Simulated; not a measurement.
`BS[CH2][GeH3]` + `N=CO` → `BN=CO` + `S[CH2][GeH3]`  (ligand exchange at a B–S bond)

Program: an electronic-structure code. Geometries: PBE0-D4/def2-TZVP. ΔE: electronic, gas phase. CCSD(T)/CBS is the MP2 limit (def2-TZVPP, def2-QZVPP) plus CCSD(T) − MP2 in def2-TZVPP, frozen cores. This one scheme is used for every species. Functionals use def2-TZVPP. B3LYP here is the variant with VWN-RPA as its local correlation; programs differ in this. For Ge outer-core shells are correlated without core-valence functions, which leaves a few kJ/mol of doubt a bond. Scalar relativity is left out up to krypton. One conformer a species, not always the lowest.

`BS[CH2][GeH3]`:

Z-matrix (Å, degrees):
```
C
S 1 1.810
Ge 1 1.966 2 111.8
H 1 1.091 2 107.1 3 120.2
H 1 1.090 2 109.5 3 -122.7
B 2 1.751 1 105.6 3 82.7
H 3 1.536 1 109.0 2 57.1
H 3 1.535 1 108.6 2 -62.4
H 3 1.540 1 109.7 2 177.3
H 6 1.192 2 115.7 1 -179.5
H 6 1.194 2 121.3 1 1.1
```

`N=CO`:

Cartesian coordinates in Å:
```
N 0.927 -0.079 0.459
C -0.071 0.065 -0.295
O -1.323 -0.070 0.151
H 1.795 0.059 -0.048
H -0.068 0.307 -1.360
H -1.260 -0.282 1.094
```

`BN=CO`:

Cartesian coordinates in Å:
```
B -0.185 -0.986 -1.178
N -0.050 0.029 -0.281
C 0.069 0.978 0.504
O 0.300 0.873 1.824
H 0.788 -1.407 -1.738
H -1.274 -1.446 -1.381
H -0.003 2.025 0.207
H 0.356 -0.066 2.044
```

`S[CH2][GeH3]`:

Cartesian coordinates in Å:
```
S 1.077 -0.080 -1.782
C -0.348 0.398 -0.777
Ge -0.294 -0.375 1.025
H 2.034 0.287 -0.913
H -1.219 0.004 -1.303
H -0.451 1.484 -0.739
H -1.481 0.132 1.867
H 1.022 0.056 1.697
H -0.341 -1.906 0.925
```

CCSD(T)/CBS gives +4.9 kJ/mol.

Problem. Another level gave +1.0 kJ/mol. Which?
A. B3LYP/def2-TZVPP
B. MP2/def2-TZVPP
C. B2PLYP/def2-TZVPP
D. ωB97X-V/def2-TZVPP

Solution. D. ωB97X-V 1.0, B2PLYP -3.8, MP2/def2-TZVPP 5.7, B3LYP -11.3 kJ/mol.

Largest T1 diagnostic among the species: 0.015.

In def2-TZVPP, CCSD(T) changes the Hartree–Fock value by +8.0 kJ/mol (the triples alone add +2.0 kJ/mol) and MP2 changes it by +8.6 kJ/mol. The D4 term adds +3.9 kJ/mol with B3LYP and +2.1 kJ/mol with PBE0; it sums over pairs of atoms, weighted by their polarisabilities, and B3LYP, whose exchange is more repulsive, gets the larger term.

CCSD(T)/CBS has its own doubt, a few kJ/mol and more with outer-core shells, so smaller differences from it don't rank the levels.

Wall-clock times of runs on species here (6 to 11 atoms): PBE0-D4/def2-TZVPP single point (4 runs), 0.85 to 4.4 s each on 2 to 4 threads; wB97X-V/def2-TZVPP single point (4 runs), 2.7 to 12 s each on 2 to 4 threads; MP2/def2-QZVPP single point (3 runs), 21 to 37 s each on 2 to 4 threads; CCSD(T)/def2-TZVPP single point (4 runs), 8 s to 2.4 min each on 2 to 4 threads; PBE0-D4/def2-TZVP vibrational analysis (3 runs), 23 s to 2.3 min each on 2 threads; CCSD(T)/def2-QZVPP single point, 9.2 min on 2 threads. They ran on various Arm Neoverse processors. The hosts were shared with other jobs. The program was a development build.
